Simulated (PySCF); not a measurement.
H₄Se₂Si, SMILES [SiH2]([SeH])[SeH]. Heavy atoms are numbered as in [SiH2:1]([SeH:2])[SeH:3]. Hydrogens are named by the atom that carries them.

Geometry: PBE0-D3(BJ)/def2-SVP. This is a generated structure with no PubChem entry under its InChIKey; it may be hypothetical. One conformer was computed; it need not be the lowest.

These are M06-2X/def2-TZVPD (PySCF) values and carry that method's errors.

Mulliken values depend strongly on the basis, most of all with diffuse functions as here. ESP charges are fitted to the potential on shells at 1.4 to 2.0 van der Waals radii. Atomic charges (e), one atom of each kind:

```json
[
 {"atom": "Si1 (SiH2)", "Mulliken": "0.44", "meta-Löwdin": "0.45", "ESP fit": "?"},
 {"atom": "Se2 (SeH)", "Mulliken": "-0.34", "meta-Löwdin": "-0.21", "ESP fit": "?"},
 {"atom": "H on Si1", "Mulliken": "-0.03", "meta-Löwdin": "-0.09", "ESP fit": "?"},
 {"atom": "H on Se2", "Mulliken": "0.15", "meta-Löwdin": "0.07", "ESP fit": "?"}
]
```

Complete the blanks. (The exact figures need the calculation; the answer reports its results.)


- Si1 (SiH2), ESP fit: 0.02
- Se2 (SeH), ESP fit: -0.19
- H on Si1, ESP fit: 0.05
- H on Se2, ESP fit: 0.13
